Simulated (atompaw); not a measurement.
# Pseudopotential generation for Ac: PAW (atompaw), PBEsol, scalar-relativistic.

atompaw 4.2.0.5 was run on this input:

```
Ac 89
GGA-PBESOL scalarrelativistic loggrid 2001 logderivrange -5 5 251
7 7 6 5 0 0
7 0 1.5
7 1 0
6 2 1
5 3 0
0 0 0
c
c
c
c
c
v
v
c
c
c
c
v
v
c
c
c
v
c
v
3
3.00 2.80 2.70 2.35
n
n
y
2.95
n
y
3.9
n
custom rrkj vanderbiltortho sinc
bessel
2.90
3.00
2.50
3.00
3.00
3.00
3.00
1.30
PWSCFOUT
UPFDX 0.0125d0 UPFXMIN -7.d0 UPFZMESH 89.d0
END
```

Command:

```bash
atompaw < Ac.input > Ac.log
```

Output (summary file):

```
Completed calculations for Ac (AE)

 Exchange-correlation type: GGA, Perdew-Burke-Ernzerhof modified (PBEsol)

 Radial integration grid is logarithmic
 r0 =   7.7773785E-05 h =   6.9218669E-03   n =      2001 rmax =   8.0000000E+01

 Scalar relativistic calculation

 AEatom converged in  34 iterations
   nz     =  89.00
   delta  =       5.253234270640E-15

 All Electron Orbital energies:
  n  l      occupancy      energy
  1  0      2.0000000E+00 -7.8711453E+03
  2  0      2.0000000E+00 -1.4532546E+03
  3  0      2.0000000E+00 -3.6253486E+02
  4  0      2.0000000E+00 -9.0205198E+01
  5  0      2.0000000E+00 -1.9517003E+01
  6  0      2.0000000E+00 -3.1913275E+00
  7  0      1.5000000E+00 -4.6145264E-01
  2  1      6.0000000E+00 -1.2199441E+03
  3  1      6.0000000E+00 -2.9723321E+02
  4  1      6.0000000E+00 -6.8856324E+01
  5  1      6.0000000E+00 -1.3071503E+01
  6  1      6.0000000E+00 -1.6832465E+00
  7  1      0.0000000E+00 -2.2556660E-01
  3  2      1.0000000E+01 -2.3781218E+02
  4  2      1.0000000E+01 -4.6437730E+01
  5  2      1.0000000E+01 -6.0917097E+00
  6  2      1.0000000E+00 -3.5101279E-01
  4  3      1.4000000E+01 -2.2312470E+01
  5  3      0.0000000E+00 -1.9770983E-01

 Total energy
   Total                    :   -51394.70098248201248

 ---
 Completed calculations for Ac (SC)

 Exchange-correlation type: GGA, Perdew-Burke-Ernzerhof modified (PBEsol)

 Radial integration grid is logarithmic
 r0 =   7.7773785E-05 h =   6.9218669E-03   n =      2001 rmax =   8.0000000E+01

 Scalar relativistic calculation

 SCatom converged in   4 iterations
   nz     =  89.00
   delta  =       7.650574994503E-16

 Valence Electron Orbital energies:
  n  l      occupancy      energy
   6  0      2.0000000E+00 -3.1913275E+00
   7  0      1.5000000E+00 -4.6145265E-01
   6  1      6.0000000E+00 -1.6832465E+00
   7  1      0.0000000E+00 -2.2556660E-01
   6  2      1.0000000E+00 -3.5101279E-01
   5  3      0.0000000E+00 -1.9770983E-01

 Total energy
   Total                    :   -51394.70098248033173
   Valence                  :     -924.45204990929960

 PAW parameters:
       lmax =            3
         rc =    3.0072825035512536
        irc =         1527
   rc_shape =    2.8061581065674051
    rc_vloc =    2.7106975915462832
    rc_core =    2.3602426183581198
   Vloc: truncated form - Vps(r)=A.sin(qr)/r for r<rc
   Projector type: RRKJ pseudization + Vanderbilt ortho.
   Sinc^2 compensation charge shape zeroed at   2.8062E+00

 Number of basis functions     8
 No.   n  nodes  l      Energy         Cp coeff         Occ
  1    6    5    0   -0.3191328E+01  0.7932415E+00  0.2000000E+01
  2    7    6    0   -0.4614526E+00 -0.5045768E+01  0.1500000E+01
  3    6    4    1   -0.1683246E+01 -0.1635395E+01  0.6000000E+01
  4    7    5    1   -0.2255666E+00 -0.9959492E+01  0.0000000E+00
  5    6    3    2   -0.3510128E+00 -0.1664748E+01  0.1000000E+01
  6  999    4    2    0.2950000E+01  0.1335777E+01  0.0000000E+00
  7    5    1    3   -0.1977098E+00 -0.1746847E+01  0.0000000E+00
  8  999    2    3    0.3900000E+01 -0.2372233E-02  0.0000000E+00

 Eigenvalues of overlap operator (in the basis of projectors):
    1        2.21028547E-02
    2        8.51173623E-02
    3        1.28124930E-01
    4        1.48357038E+00
    5        4.39003032E+00
    6        7.61029662E+00
    7        2.59468025E+01
    8        4.60173385E+01

 Orbital leakage outside PAW augmentation regions
   orb  is_core?  %out_of_sphere
   1 0    T           0.00
   2 0    T           0.00
   3 0    T           0.00
   4 0    T           0.00
   5 0    T           0.00
   6 0    F           1.21
   7 0    F          81.77
   2 1    T           0.00
   3 1    T          -0.00
   4 1    T          -0.00
   5 1    T           0.00
   6 1    F           7.29
   7 1    F          94.47
   3 2    T           0.00
   4 2    T           0.00
   5 2    T           0.01
   6 2    F          53.56
   4 3    T           0.00
   5 3    F          15.66

 Summary of PAW energies
   Total valence energy     :   -924.45227610317500
   Smooth energy            :     30.33035631749142
   One center               :   -954.78263242066646
   Smooth kinetic           :     19.94526694305881
   Vloc energy              :     16.19925593812055
   Smooth exch-corr         :    -12.56188781111888
   One-center xc            :   -864.08740648651496
```

The run took about 10 s on one core of a shared server CPU.
